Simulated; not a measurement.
```yaml
crystal:
  periodic: [false, false, false]
  atoms:
    - {symbol: Mn, position_ang: [-2.063036, -0.048154, -1.481107]}
    - {symbol: N, position_ang: [-1.442688, -0.081035, 0.624920]}
    - {symbol: C, position_ang: [-2.313972, -0.059984, 1.605397]}
    - {symbol: C, position_ang: [-1.933071, 0.091371, 2.978014]}
    - {symbol: C, position_ang: [-0.522054, 0.211008, 3.203850]}
    - {symbol: C, position_ang: [0.398328, 0.202506, 2.115841]}
    - {symbol: C, position_ang: [-0.074868, -0.002388, 0.845164]}
    - {symbol: C, position_ang: [0.833918, -0.010403, -0.362374]}
    - {symbol: C, position_ang: [2.219681, -0.238334, -0.317523]}
    - {symbol: C, position_ang: [2.847630, -0.215089, -1.506559]}
    - {symbol: C, position_ang: [2.127906, -0.074560, -2.739059]}
    - {symbol: C, position_ang: [0.728228, 0.034472, -2.652510]}
    - {symbol: N, position_ang: [0.072382, 0.146979, -1.588216]}
    - {symbol: H, position_ang: [-3.367793, -0.172094, 1.395887]}
    - {symbol: H, position_ang: [-2.604632, 0.154104, 3.778236]}
    - {symbol: H, position_ang: [-0.130193, 0.398057, 4.211801]}
    - {symbol: H, position_ang: [1.426148, 0.316471, 2.324948]}
    - {symbol: H, position_ang: [2.704935, -0.325870, 0.603695]}
    - {symbol: H, position_ang: [3.999987, -0.431013, -1.552342]}
    - {symbol: H, position_ang: [2.680605, -0.136611, -3.703280]}
    - {symbol: H, position_ang: [0.174204, 0.132275, -3.589382]}
    - {symbol: Cl, position_ang: [-3.689319, 1.508152, -1.125294]}
    - {symbol: Cl, position_ang: [-2.253170, -1.510923, -3.097633]}
basis:
  gaussian: {orbitals: def2-SVPD, nuclear_model: gaussian, point_charges: [{charge: 0.50, position_ang: [6.937, 0.340, 0.335]}]}
magnetization: {spin_polarized: true, initial_magnetization: 5}
hamiltonian: {xc: {name: rPW86-PBE}, dispersion: d3bj}
scf: {lower_state_search: light}
output: {forces: true}
```

```sh
$ dft run in.yaml --threads 2 --pin off --events-out ev --progress --plain --max-ram 22528MiB --backend cuda --devices 0, --max-vram 18GiB
```

Output, abridged:

```
Functional definition: rPW86-PBE
3519 factors; their error is unknown
mean field evaluation 1: about -69874.5131 eV, gradient 6.3e1 eV
mean field evaluation 2: about -69794.0557 eV, gradient 1.4e2 eV
mean field evaluation 4: about -69813.9658 eV, gradient 1.5e2 eV
mean field evaluation 8: about -69897.5102 eV, gradient 5.8e-1 eV
mean field evaluation 16: about -69893.1914 eV, gradient 1.9e1 eV
mean field evaluation 32: about -69897.1445 eV, gradient 4.1e0 eV
mean field -69897.29749581 eV, -2568.6783048811 hartree, gradient 3.7e-5 eV, S^2 8.771805; 4 other end points of the search recorded, 0 dependent functions left out
reference -69897.29768185 eV, -2568.6783117180 hartree; 73, 68 occupied and 319, 324 virtual orbitals, 3519 factors
Total energy: -69898.26697792 eV, -2568.7139326916 hartree
Atom 0 at    -2.063036    -0.048154    -1.481107 Å, force    -0.091257     0.718172     0.837158 eV/Å
Atom 1 at    -1.442688    -0.081035     0.624920 Å, force     1.363769    -0.636827    -1.559871 eV/Å
Atom 2 at    -2.313972    -0.059984     1.605397 Å, force    -0.214254     0.199849     2.576867 eV/Å
Atom 3 at    -1.933071     0.091371     2.978014 Å, force     3.076646    -0.044809    -2.256256 eV/Å
Atom 4 at    -0.522054     0.211008     3.203850 Å, force    -0.659161     0.338816    -0.368355 eV/Å
Atom 5 at     0.398328     0.202506     2.115841 Å, force    -1.711877    -0.434869     1.756671 eV/Å
Atom 6 at    -0.074868    -0.002388     0.845164 Å, force    -0.277477     0.528672    -1.613497 eV/Å
Atom 7 at     0.833918    -0.010403    -0.362374 Å, force    -3.114556    -0.039546     0.015227 eV/Å
Atom 8 at     2.219681    -0.238334    -0.317523 Å, force    -2.917695     0.831974     0.002619 eV/Å
Atom 9 at     2.847630    -0.215089    -1.506559 Å, force     3.266849    -0.637301    -3.479543 eV/Å
Atom 10 at     2.127906    -0.074560    -2.739059 Å, force     1.220693    -0.567459     0.866194 eV/Å
Atom 11 at     0.728228     0.034472    -2.652510 Å, force     2.686647     0.405929    -5.150399 eV/Å
Atom 12 at     0.072382     0.146979    -1.588216 Å, force    -0.329322    -0.267290     6.292203 eV/Å
Atom 13 at    -3.367793    -0.172094     1.395887 Å, force    -0.499757     0.066157    -0.541252 eV/Å
Atom 14 at    -2.604632     0.154104     3.778236 Å, force    -1.355338    -0.035553     1.242604 eV/Å
Atom 15 at    -0.130193     0.398057     4.211801 Å, force    -0.089835    -0.109451     0.019668 eV/Å
Atom 16 at     1.426148     0.316471     2.324948 Å, force     1.474101     0.204828     0.204830 eV/Å
Atom 17 at     2.704935    -0.325870     0.603695 Å, force     0.882591    -0.376938     1.662669 eV/Å
Atom 18 at     3.999987    -0.431013    -1.552342 Å, force    -1.877587     0.508289    -0.013702 eV/Å
Atom 19 at     2.680605    -0.136611    -3.703280 Å, force    -0.528540     0.132770     0.460346 eV/Å
Atom 20 at     0.174204     0.132275    -3.589382 Å, force    -0.202675    -0.146282    -0.231206 eV/Å
Atom 21 at    -3.689319     1.508152    -1.125294 Å, force    -0.010614     0.041655    -0.069704 eV/Å
Atom 22 at    -2.253170    -1.510923    -3.097633 Å, force    -0.131354    -0.693012    -0.651598 eV/Å
Dipole moment:     1.440033    -0.075128     1.290237 e Å
```

Run time 16 s (2 threads of AMD EPYC 7R13 on a shared host and a share (18 GiB) of an NVIDIA H100 80GB HBM3), peak host memory 1.4 GiB.
